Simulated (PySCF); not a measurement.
C₃H₆Cl, charge +1, singlet, geometry from GFN2-xTB (a state made from the parent by changing its charge); HF/STO-3G run with PySCF.

The PySCF input:
```python
from pyscf import gto, scf

mol = gto.Mole()
mol.atom = '''
    C    -1.07175812    0.22592028   -1.22993607
    C     0.05452937    0.08696644   -0.32398934
    C     1.41248998    0.31471623   -0.78567211
    Cl   -0.21158326   -0.33507559    1.24940613
    H    -1.38008408    1.28080775   -1.23721118
    H    -0.79585246   -0.00096702   -2.26031663
    H    -1.94708572   -0.34181909   -0.91872643
    H     1.80922614   -0.63456906   -1.17219178
    H     2.09125907    0.61704149    0.01054638
    H     1.44788511    1.01017346   -1.62441962
'''
mol.basis = 'sto-3g'
mol.charge = 1
mol.verbose = 4
mol.build()

mf = scf.RHF(mol)
mf.level_shift = 0.3
mf.max_cycle = 100
mf.kernel()
```

The log (banner, timings and long lists left out):

```
PySCF version 2.14.0

[INPUT] verbose = 4
[INPUT] num. atoms = 10
[INPUT] num. electrons = 40
[INPUT] charge = 1
[INPUT] spin (= nelec alpha-beta = 2S) = 0
[INPUT] symmetry False subgroup None
[INPUT] Mole.unit = angstrom
[INPUT] Symbol           X                Y                Z      unit          X                Y                Z       unit  Magmom
[INPUT]  1 C     -1.071758120000   0.225920280000  -1.229936070000 AA   -2.025329318579   0.426927455185  -2.324242323024 Bohr   0.0
[INPUT]  2 C      0.054529370000   0.086966440000  -0.323989340000 AA    0.103045575045   0.164342753628  -0.612251119879 Bohr   0.0
[INPUT]  3 C      1.412489980000   0.314716230000  -0.785672110000 AA    2.669219215892   0.594727481656  -1.484705111609 Bohr   0.0
[INPUT]  4 Cl    -0.211583260000  -0.335075590000   1.249406130000 AA   -0.399834413943  -0.633201096127   2.361035404053 Bohr   0.0
[INPUT]  5 H     -1.380084080000   1.280807750000  -1.237211180000 AA   -2.607980940072   2.420375865720  -2.337990288450 Bohr   0.0
[INPUT]  6 H     -0.795852460000  -0.000967020000  -2.260316630000 AA   -1.503943184961  -0.001827402957  -4.271379385500 Bohr   0.0
[INPUT]  7 H     -1.947085720000  -0.341819090000  -0.918726430000 AA   -3.679458751852  -0.645944464248  -1.736141336099 Bohr   0.0
[INPUT]  8 H      1.809226140000  -0.634569060000  -1.172191780000 AA    3.418941902004  -1.199161730523  -2.215121429666 Bohr   0.0
[INPUT]  9 H      2.091259070000   0.617041490000   0.010546380000 AA    3.951906897813   1.166039423594   0.019929769806 Bohr   0.0
[INPUT] 10 H      1.447885110000   1.010173460000  -1.624419620000 AA    2.736106317736   1.908951177704  -3.069708193170 Bohr   0.0

nuclear repulsion = 159.899450289684
number of shells = 20
number of NR pGTOs = 90
number of NR cGTOs = 30
basis = sto-3g
ecp = {}

******** <class 'pyscf.scf.hf.RHF'> ********
method = RHF
initial guess = minao
damping factor = 0
level_shift factor = 0.3
DIIS = <class 'pyscf.scf.diis.CDIIS'>
diis_start_cycle = 1
diis_space = 8
diis_damp = 0
SCF conv_tol = 1e-09
SCF conv_tol_grad = None
SCF max_cycles = 100
direct_scf = True
direct_scf_tol = 1e-13
Set gradient conv threshold to 3.16228e-05
Initial guess from minao.
init E= -570.693874822086
  HOMO = -0.184659291836819  LUMO = 0.244699476461224  gap/eV = 11.68345
cycle= 1 E= -569.86292747462  delta_E= 0.831  |g|= 0.611  |ddm|= 3.64
  HOMO = -0.638300757631692  LUMO = -0.00936293580755532  gap/eV = 17.11427
cycle= 2 E= -570.007780980428  delta_E= -0.145  |g|= 0.107  |ddm|= 1.01
  HOMO = -0.66933278746026  LUMO = 0.145777237310233  gap/eV = 22.18027
cycle= 3 E= -570.012676010181  delta_E= -0.0049  |g|= 0.0417  |ddm|= 0.16
  HOMO = -0.67872487835065  LUMO = 0.145217192424202  gap/eV = 22.42061
cycle= 4 E= -570.013737939656  delta_E= -0.00106  |g|= 0.0144  |ddm|= 0.086
  HOMO = -0.678787607969151  LUMO = 0.145534635011587  gap/eV = 22.43095
cycle= 5 E= -570.01389944259  delta_E= -0.000162  |g|= 0.00621  |ddm|= 0.0296
  HOMO = -0.678844194600911  LUMO = 0.145762515732595  gap/eV = 22.43869
cycle= 6 E= -570.01393813294  delta_E= -3.87e-05  |g|= 0.00234  |ddm|= 0.0153
  HOMO = -0.678925464582421  LUMO = 0.145901987153697  gap/eV = 22.44470
cycle= 7 E= -570.013944447443  delta_E= -6.31e-06  |g|= 0.000813  |ddm|= 0.00673
  HOMO = -0.678883165812264  LUMO = 0.145903250882056  gap/eV = 22.44358
cycle= 8 E= -570.01394522173  delta_E= -7.74e-07  |g|= 0.000288  |ddm|= 0.00251
  HOMO = -0.678886231021636  LUMO = 0.145904106136726  gap/eV = 22.44369
cycle= 9 E= -570.01394531381  delta_E= -9.21e-08  |g|= 0.000109  |ddm|= 0.000868
  HOMO = -0.678873317286548  LUMO = 0.145906811862277  gap/eV = 22.44341
cycle= 10 E= -570.013945327247  delta_E= -1.34e-08  |g|= 3.96e-05  |ddm|= 0.000347
  HOMO = -0.678869416535437  LUMO = 0.145907165786671  gap/eV = 22.44331
cycle= 11 E= -570.013945329107  delta_E= -1.86e-09  |g|= 1.46e-05  |ddm|= 0.000133
  HOMO = -0.678869370216213  LUMO = 0.145906766303096  gap/eV = 22.44330
cycle= 12 E= -570.013945329351  delta_E= -2.44e-10  |g|= 5.34e-06  |ddm|= 4.76e-05
  HOMO = -0.67887014739191  LUMO = -0.154092829080559  gap/eV = 14.27992
Extra cycle  E= -570.013945329378  delta_E= -2.77e-11  |g|= 2.9e-06  |ddm|= 1.5e-05
converged SCF energy = -570.013945329378
```
